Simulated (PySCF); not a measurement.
Isomers of C4H11NOSi3.

All values: PBE0/pcSseg-1 (PySCF) at GFN2-xTB geometries, gas phase, one conformer each.

**Question.** Rank by dipole moment, lowest first.
A. `[CH2:1]=[C:2]1[CH:3]=[CH:4][O:5][Si@@H:6]1[N:7]([SiH3:8])[SiH3:9]` with O5–Si6–N7–Si8 -16°
B. `[CH3:1][C@@:2]([C:3]#[N:4])([CH:5]=[O:6])[SiH:7]([SiH3:8])[SiH3:9]` with C1–C2–C5–O6 178°, C1–C2–Si7–Si8 53°
C. `[CH3:1][O:2][Si@@H:3]1[CH2:4][C@@H:5]([C:6]#[N:7])[SiH2:8][SiH2:9]1` with C1–O2–Si3–C4 177°, O2–Si3–C4–C5 -154°, Si3–C4–C5–C6 -64°, C4–C5–Si8–Si9 -43°, C5–Si8–Si9–Si3 15°
D. `[CH3:1][O:2][CH2:3][Si:4]1([C:5]#[N:6])[SiH2:7][CH2:8][SiH2:9]1` with C1–O2–C3–Si4 179°, O2–C3–Si4–C5 180°
E. `[CH3:1]/[N:2]=[CH:3]\[C@@H:4]1[SiH2:5][SiH2:6][SiH2:7][C:8]1=[O:9]` with N2–C3–C4–Si5 -97°, C3–C4–Si5–Si6 -79°, C4–Si5–Si6–Si7 -16°, Si5–Si6–Si7–C8 -6°, Si6–Si7–C8–O9 -134°
F. `[CH3:1][O:2][C@@H:3]1[SiH2:4][SiH2:5][C@@H:6]([C:7]#[N:8])[SiH2:9]1` with C1–O2–C3–Si4 -94°, O2–C3–Si4–Si5 -84°, C3–Si4–Si5–C6 -2°, Si4–Si5–C6–C7 -146°, Si5–C6–Si9–C3 39°

**Answer.** A (0.76 D), E (2.39 D), C (4.01 D), D (4.26 D), B (4.46 D), F (5.78 D).

**Question.** Rank by LUMO energy, lowest first.
A. `[CH2:1]=[C:2]1[CH:3]=[CH:4][O:5][Si@@H:6]1[N:7]([SiH3:8])[SiH3:9]` with O5–Si6–N7–Si8 -16°
B. `[CH3:1][O:2][Si@@H:3]1[CH2:4][C@@H:5]([C:6]#[N:7])[SiH2:8][SiH2:9]1` with C1–O2–Si3–C4 177°, O2–Si3–C4–C5 -154°, Si3–C4–C5–C6 -64°, C4–C5–Si8–Si9 -43°, C5–Si8–Si9–Si3 15°
C. `[CH3:1][O:2][C@@H:3]1[SiH2:4][SiH2:5][C@@H:6]([C:7]#[N:8])[SiH2:9]1` with C1–O2–C3–Si4 -94°, O2–C3–Si4–Si5 -84°, C3–Si4–Si5–C6 -2°, Si4–Si5–C6–C7 -146°, Si5–C6–Si9–C3 39°
D. `[CH3:1]/[N:2]=[CH:3]\[C@@H:4]1[SiH2:5][SiH2:6][SiH2:7][C:8]1=[O:9]` with N2–C3–C4–Si5 -97°, C3–C4–Si5–Si6 -79°, C4–Si5–Si6–Si7 -16°, Si5–Si6–Si7–C8 -6°, Si6–Si7–C8–O9 -134°
E. `[CH3:1][Si@H:2]([C:3]#[C:4][C:5]([NH2:6])=[O:7])[SiH2:8][SiH3:9]` with C4–C5–N6–H 1° and 179°, C1–Si2–Si8–Si9 121°
F. `[NH2:1][C:2](=[O:3])[C:4]1=[CH:5][SiH2:6][C:7]1([SiH3:8])[SiH3:9]` with H–N1–C2–O3 180° and 1°, N1–C2–C4–C5 33°

**Answer.** D (-1.72 eV), F (-1.51 eV), E (-1.24 eV), B (-1.07 eV), A (-0.94 eV), C (-0.66 eV).

**Question.** Rank by the highest IAO charge on any atom, lowest value first.
A. `[CH3:1][O:2][C@@H:3]1[SiH2:4][SiH2:5][C@@H:6]([C:7]#[N:8])[SiH2:9]1` with C1–O2–C3–Si4 -94°, O2–C3–Si4–Si5 -84°, C3–Si4–Si5–C6 -2°, Si4–Si5–C6–C7 -146°, Si5–C6–Si9–C3 39°
B. `[CH3:1][C@@:2]([C:3]#[N:4])([CH:5]=[O:6])[SiH:7]([SiH3:8])[SiH3:9]` with C1–C2–C5–O6 178°, C1–C2–Si7–Si8 53°
C. `[N:1]#[C:2][C@@H:3]1[CH2:4][C@H:5]([O:6][SiH3:7])[SiH2:8][SiH2:9]1` with C4–C5–O6–Si7 82°, C2–C3–C4–C5 -175°, C3–C4–C5–O6 171°, C4–C5–Si8–Si9 -26°, C5–Si8–Si9–C3 -1°
D. `[CH3:1][O:2][CH2:3][Si:4]1([C:5]#[N:6])[SiH2:7][CH2:8][SiH2:9]1` with C1–O2–C3–Si4 179°, O2–C3–Si4–C5 180°
E. `[CH2:1]=[C:2]1[CH:3]=[CH:4][O:5][Si@@H:6]1[N:7]([SiH3:8])[SiH3:9]` with O5–Si6–N7–Si8 -16°
F. `[CH3:1][Si@H:2]([C:3]#[C:4][C:5]([NH2:6])=[O:7])[SiH2:8][SiH3:9]` with C4–C5–N6–H 1° and 179°, C1–Si2–Si8–Si9 121°

**Answer.** B (+0.349 e), D (+0.480 e), F (+0.651 e), A (+0.791 e), C (+0.872 e), E (+1.206 e).

All values together:

```csv
SMILES,μ (D),HOMO (eV),LUMO (eV),lowest IAO charge (e),highest IAO charge (e),lowest Hirshfeld charge (e),highest Hirshfeld charge (e)
C[Si@H](C#CC(N)=O)[SiH2][SiH3],4.04,-7.66,-1.24,-0.697 (C),+0.651 (Si),-0.284 (O),+0.303 (Si)
C[C@@](C#N)(C=O)[SiH]([SiH3])[SiH3],4.46,-8.03,-1.93,-0.408 (C),+0.349 (Si),-0.218 (N),+0.222 (Si)
NC(=O)C1=C[SiH2]C1([SiH3])[SiH3],4.21,-7.26,-1.51,-0.736 (C),+0.761 (Si),-0.240 (O),+0.354 (Si)
N#C[C@@H]1C[C@H](O[SiH3])[SiH2][SiH2]1,4.15,-7.87,-0.65,-0.644 (O),+0.872 (Si),-0.240 (N),+0.383 (Si)
CO[Si@@H]1C[C@@H](C#N)[SiH2][SiH2]1,4.01,-7.70,-1.07,-0.629 (O),+0.886 (Si),-0.236 (N),+0.336 (Si)
CO[C@@H]1[SiH2][SiH2][C@@H](C#N)[SiH2]1,5.78,-7.33,-0.66,-0.675 (C),+0.791 (Si),-0.253 (N),+0.347 (Si)
C=C1C=CO[Si@@H]1N([SiH3])[SiH3],0.76,-6.30,-0.94,-1.038 (N),+1.206 (Si),-0.345 (N),+0.439 (Si)
C/N=C\[C@@H]1[SiH2][SiH2][SiH2]C1=O,2.39,-6.80,-1.72,-0.445 (C),+0.465 (Si),-0.223 (O),+0.258 (Si)
CO[C@@H]1C[Si@H](C#N)[SiH2][SiH2]1,3.89,-7.72,-1.03,-0.536 (C),+0.599 (Si),-0.206 (N),+0.300 (Si)
COC[Si]1(C#N)[SiH2]C[SiH2]1,4.26,-7.79,-1.34,-0.809 (C),+0.480 (Si),-0.247 (C),+0.259 (Si)
```

Conformers: `[CH3:1][Si@H:2]([C:3]#[C:4][C:5]([NH2:6])=[O:7])[SiH2:8][SiH3:9]` with C4–C5–N6–H 1° and 179°, C1–Si2–Si8–Si9 121°; `[CH3:1][C@@:2]([C:3]#[N:4])([CH:5]=[O:6])[SiH:7]([SiH3:8])[SiH3:9]` with C1–C2–C5–O6 178°, C1–C2–Si7–Si8 53°; `[NH2:1][C:2](=[O:3])[C:4]1=[CH:5][SiH2:6][C:7]1([SiH3:8])[SiH3:9]` with H–N1–C2–O3 180° and 1°, N1–C2–C4–C5 33°; `[N:1]#[C:2][C@@H:3]1[CH2:4][C@H:5]([O:6][SiH3:7])[SiH2:8][SiH2:9]1` with C4–C5–O6–Si7 82°, C2–C3–C4–C5 -175°, C3–C4–C5–O6 171°, C4–C5–Si8–Si9 -26°, C5–Si8–Si9–C3 -1°; `[CH3:1][O:2][Si@@H:3]1[CH2:4][C@@H:5]([C:6]#[N:7])[SiH2:8][SiH2:9]1` with C1–O2–Si3–C4 177°, O2–Si3–C4–C5 -154°, Si3–C4–C5–C6 -64°, C4–C5–Si8–Si9 -43°, C5–Si8–Si9–Si3 15°; `[CH3:1][O:2][C@@H:3]1[SiH2:4][SiH2:5][C@@H:6]([C:7]#[N:8])[SiH2:9]1` with C1–O2–C3–Si4 -94°, O2–C3–Si4–Si5 -84°, C3–Si4–Si5–C6 -2°, Si4–Si5–C6–C7 -146°, Si5–C6–Si9–C3 39°; `[CH2:1]=[C:2]1[CH:3]=[CH:4][O:5][Si@@H:6]1[N:7]([SiH3:8])[SiH3:9]` with O5–Si6–N7–Si8 -16°; `[CH3:1]/[N:2]=[CH:3]\[C@@H:4]1[SiH2:5][SiH2:6][SiH2:7][C:8]1=[O:9]` with N2–C3–C4–Si5 -97°, C3–C4–Si5–Si6 -79°, C4–Si5–Si6–Si7 -16°, Si5–Si6–Si7–C8 -6°, Si6–Si7–C8–O9 -134°; `[CH3:1][O:2][C@@H:3]1[CH2:4][Si@H:5]([C:6]#[N:7])[SiH2:8][SiH2:9]1` with C1–O2–C3–C4 -81°, O2–C3–C4–Si5 -47°, C3–C4–Si5–C6 85°, C4–Si5–Si8–Si9 3°, Si5–Si8–Si9–C3 21°; `[CH3:1][O:2][CH2:3][Si:4]1([C:5]#[N:6])[SiH2:7][CH2:8][SiH2:9]1` with C1–O2–C3–Si4 179°, O2–C3–Si4–C5 180°.

Timing: 10 timed runs behind this (PBE0/pcSseg-1 NMR shielding; inputs of 20 atoms) needed 59 s to 1.7 min of wall time each (median 67 s), on one thread of various Arm Neoverse and Intel Xeon processors. The hosts were shared, so the times are rough.
